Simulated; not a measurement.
Values are calculated unless marked as measured or tabulated.
The fluorine ion F4+, 5 electrons, occupied as 1s1 2s2 2p1 3s1 (not the ground configuration). Level of theory: scalar-relativistic Kohn-Sham, HCTH/407, spin-unpolarised, spherical densities, finite nucleus; Fermi nuclear charge, rms radius 2.8976 fm (a radial shooting solver on a logarithmic mesh with Libxc functionals).

Local quantities along the radius. ELF = 1/(1 + alpha^2) is the electron localisation function; alpha = (tau - tau_W)/tau_unif compares the Pauli kinetic energy density with that of the uniform gas; r v_xc is r times the local exchange-correlation potential (hartree bohr). tau is taken from the large components.

r (bohr)    ELF      alpha     r v_xc
0.01022   1.000   0.006351   -0.06377
0.0131    1.000   0.006811   -0.08191
0.01665   1.000   0.007444    -0.1035
0.02134   1.000   0.008391    -0.1306
0.02713   1.000   0.009760    -0.1621
0.03477   1.000    0.01196    -0.2004
0.0442    1.000    0.01547    -0.2429
0.05664   1.000    0.02191    -0.2917
0.072     0.999    0.03400    -0.3416
0.09226   0.996    0.06152    -0.3921
0.1173    0.984     0.1295    -0.4317
0.1503    0.893     0.3456    -0.4444
0.1911    0.456      1.092    -0.4081
0.2448    0.075      3.524    -0.3280
0.3113    0.037      5.096    -0.2932
0.3989    0.188      2.078    -0.4863
0.5071    0.701     0.6524    -0.6684
0.6498    0.893     0.3470    -0.7226
0.826     0.837     0.4410    -0.7244
1.059     0.280      1.603    -0.5304
1.346     0.036      5.173    -0.4338
1.724     0.171      2.204    -0.5579
2.192     0.890     0.3517    -0.5635
2.809     0.997    0.05863    -0.4446
3.571     1.000    0.01162    -0.5147
4.576     1.000   0.002818    -0.1178
5.818     1.000  0.0008400  5.925e-06

On this mesh the ELF has minima near r = 0.31, 1.3 bohr, which separate the shells, and maxima near 0.73 (0.89).

Timing: the run behind this took 0.12 s on one thread of Arm Neoverse V2. The host was shared, so the time is rough.
